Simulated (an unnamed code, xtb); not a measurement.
One start, two levels: HfF(OH)3, start shape: trigonal monopyramidal, O at the apex, with stretched Hf–O and Hf–F bonds.

```xyz
8

Hf     0.1043    -0.5598    -0.5013
O      0.8816     1.0879     1.2330
H      1.0547     0.7097     2.1093
O     -0.0284     1.2907    -2.1998
H      0.2216     2.1682    -1.8704
O     -1.8978    -1.1097     0.9185
H     -2.4957    -1.7752     0.5437
F      2.1595    -1.8117    -0.2330
```
Charge 0, spin multiplicity 1.

With GFN2-xTB in xtb the first stationary point (minimum) lies 99.5 kcal/mol below the start; Hf keeps its four ligands in a distorted tetrahedron and the O–H bonds stay intact (0.97 Å), but two OH groups bend so far that Hf1–H3 and Hf1–H7 count as bonds by distance alone; point group C1, close to Cs.

Question: What does PBE0/def2-TZVP with def2 ECPs, restricted in the unnamed code give from the same start?

Answer: A structure with much straighter Hf–O–H angles: the first stationary point (minimum) lies 204.5 kcal/mol below the start; the intended bonds are there, in a shape that is tetrahedral; point group C3.
Bond lengths (Å): Hf1–O2 1.924, Hf1–O4 1.924, Hf1–O6 1.924, Hf1–F8 1.924, O2–H3 0.951, O4–H5 0.951, O6–H7 0.951; angles (°): O2–Hf1–O4 110.5, O2–Hf1–O6 110.5, O2–Hf1–F8 108.4, O4–Hf1–O6 110.5, O4–Hf1–F8 108.4, O6–Hf1–F8 108.4, Hf1–O2–H3 161.1, Hf1–O4–H5 161.1, Hf1–O6–H7 161.1. Spin–orbit coupling is left out, which matters for heavy atoms. Bonds are judged by distance (1.2 times the sum of covalent radii, 1.32 for bridging hydrogen, 1.5 where pieces are held stiffly; atoms across a flat four-ring of two O, N, S or halogen bridges, and doubly bridged s-block atoms, are not joined).
